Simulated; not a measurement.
The numbers below are computed, except where a source is named.
How relativity changes the ionisation of neutral protactinium ([Rn] 5f2 6d1 7s2) to Pa+ ([Rn] 5f2 7s2). Spin-unpolarised spherical Kohn-Sham, BLYP, point nucleus unless stated (finite: rms radius 5.6995 fm), a radial shooting solver on a logarithmic mesh with Libxc functionals. A level marked "c x" has the speed of light scaled by that factor and shares open shells by 2j + 1; other Dirac levels either fill j = l - 1/2 first or share by 2j + 1.

level,E(Pa) (hartree),E(Pa+) (hartree),IE (eV),HOMO,<r> HOMO (bohr)
non-rel.,-25012.1080,-25011.8584,6.791,7s,4.740
scalar-rel.,-27207.1605,-27206.9688,5.217,5f,1.621
"scalar-rel., finite nucleus",-27191.8229,-27191.6309,5.224,5f,1.620
"Dirac, 2j+1 shares",-27303.2910,-27303.0992,5.221,5f7/2,1.666
"Dirac, low j first",-27303.3300,-27303.1292,5.464,5f5/2,1.611
"Dirac, 2j+1 shares, finite nucleus",-27287.6640,-27287.4719,5.227,5f7/2,1.665
"Dirac, c x 1.25",-26335.8694,-26335.6570,5.781,6d5/2,3.281
"Dirac, c x 3",-25215.3214,-25215.0782,6.617,7s1/2,4.686

NIST Atomic Spectra Database: 5.9 eV (semi-empirical). The relativistic part of the total energy of Pa is -2276 hartree (Dirac, 2j+1 shares, finite nucleus), 9.1 % of the non-relativistic value. Spin polarisation and multiplet splitting of open shells are left out at every level.

Beside tabulated values, note that relativity, absent from the non-relativistic runs, is large for the heavy elements, and spin-unpolarised runs miss the spin-polarisation part of the exchange energy of open shells, and scalar-relativistic runs lack spin-orbit coupling.

Run times: 16 timed runs behind this took 0.09 to 0.16 s of wall time each (median 0.14 s), on one thread (processor not recorded).
